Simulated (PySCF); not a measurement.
Two structures of CH4BFO, closed shell, reached by relaxing down either side of one saddle point (PBE0-D4/def2-TZVP). Energies are electronic, without zero-point energy. Program: PySCF 2.14 with density fitting (its default auxiliary sets; JK sets also for MP2 and CCSD(T)). Basis: def2-TZVPP and def2-QZVPP. Cores are frozen in the correlated methods. Extrapolation: Hartree–Fock as exp(−7.88 √X), correlation as X^−2.97. First:

| atom | x (Å) | y (Å) | z (Å) |
| --- | --- | --- | --- |
| B1 | -0.0342 | -1.2173 | -0.5548 |
| H2 | -0.2400 | -1.9631 | -1.4624 |
| O3 | -0.2287 | 0.0973 | -0.7191 |
| C4 | -0.0016 | 1.0294 | 0.3271 |
| H5 | 1.0409 | 1.3543 | 0.3151 |
| F6 | 0.3837 | -1.7069 | 0.6126 |
| H7 | -0.6439 | 1.8905 | 0.1461 |
| H8 | -0.2301 | 0.6011 | 1.3047 |

Second:

```json
{"atom": "B1", "x (Å)": "-0.0361", "y (Å)": "-0.7477", "z (Å)": "0.7231"}
{"atom": "H2", "x (Å)": "0.6233", "y (Å)": "-0.1897", "z (Å)": "-2.2035"}
{"atom": "O3", "x (Å)": "-1.1847", "y (Å)": "-0.4498", "z (Å)": "0.1343"}
{"atom": "C4", "x (Å)": "-0.4266", "y (Å)": "0.6980", "z (Å)": "0.8054"}
{"atom": "H5", "x (Å)": "1.3544", "y (Å)": "-0.0441", "z (Å)": "-2.1588"}
{"atom": "F6", "x (Å)": "0.7026", "y (Å)": "-1.8056", "z (Å)": "0.9221"}
{"atom": "H7", "x (Å)": "-0.0832", "y (Å)": "1.4361", "z (Å)": "0.0865"}
{"atom": "H8", "x (Å)": "-0.9744", "y (Å)": "1.1110", "z (Å)": "1.6470"}
```

Which bonds change from the first to the second?

CH₄BFO ([CH3][O][BH][F]) → CH₂BFO ([F][B]1[CH2][O]1) + H₂; bonds formed: B1–C4, H2–H5; bonds broken: B1–H2, C4–H5.

Give the saddle point's structure and its height above each. (An estimate is asked for; the value comes from the calculation.)

The calculation gives: 77.16 kcal/mol above the first and 26.87 kcal/mol above the second (CCSD(T) at an estimated basis limit (MP2 extrapolated from triple and quadruple zeta, plus CCSD(T) − MP2 in triple zeta)).
```xyz
8
angstrom
B 0.0099 -0.7229 -0.0724
H 0.5224 -0.7870 -1.3032
O -1.2450 -0.1017 -0.0863
C -0.2485 0.7931 0.3621
H 0.8589 -0.0402 -0.7582
F 0.4386 -1.7744 0.6494
H -0.1385 1.6991 -0.2321
H -0.1977 0.9341 1.4408
```

The T1 diagnostic stays at or below 0.015.

Labels in which every atom is bracketed show which atoms are joined, not bond orders.

For scale, one of the runs: CCSD(T)/def2-TZVPP, 180 basis functions, launched by `OMP_NUM_THREADS=4 python run.py`. Hardware: 4 CPU threads of an AMD EPYC, shared host. Wall time 6.7 min; peak host memory 2 GiB.
